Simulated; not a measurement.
Program: an electronic-structure code. Geometries: PBE0-D4/def2-TZVP. ΔE: electronic, gas phase. CBS: MP2 limit from def2 TZ/QZ plus the TZ coupled-cluster correction, frozen cores. This one scheme is used for every species. Functionals use def2-TZVPP. One conformer a species, not always the lowest. Close contacts that the SMILES don't draw, and that count in the energies: H···Al 2.01 Å in `[AlH2][S][AlH][SiH3]`.

Consider the ligand exchange at the Al–C bond: `B/C=[CH]/[AlH][SiH3]` + `[AlH2][SH]` → `[AlH2][S][AlH][SiH3]` + `BC=C`.

```csv
level,ΔE (eV)
r2SCAN-D4,-1.45
SCS-MP2/def2-TZVPP,-1.29
CCSD(T)/def2-TZVPP,-1.31
SCS-MP2/def2-QZVPP,-1.32
```

Task: What does CCSD(T)/CBS give? (Best estimate.)

Result: the program gave: -1.36 eV. The listed levels differ from it by -0.09, 0.07, 0.05, 0.04 eV.

Largest T1 diagnostic among the species: 0.013.

The D4 term adds −0.08 eV with B3LYP and −0.04 eV with PBE0; it sums over pairs of atoms, weighted by their polarisabilities, and B3LYP, whose exchange is more repulsive, gets the larger term. In def2-TZVPP, CCSD(T) changes the Hartree–Fock value by −0.19 eV (the triples alone add −0.04 eV) and MP2 changes it by −0.24 eV.

B3LYP here is the variant with VWN-RPA as its local correlation; programs differ in this.

CCSD(T)/CBS has its own doubt, a few kJ/mol and more with outer-core shells, so smaller differences from it don't rank the levels.

Wall-clock times of runs on species here (5 to 13 atoms): PBE0-D4/def2-TZVPP single point (4 runs), 1.6 to 8.5 s each; CCSD(T)/def2-TZVPP single point (4 runs), 5.5 s to 10 min each. They ran on 2 to 4 threads of Arm Neoverse V1 or Arm Neoverse V2 (where recorded). Some hosts were shared, so the times are rough. The program was a development build.
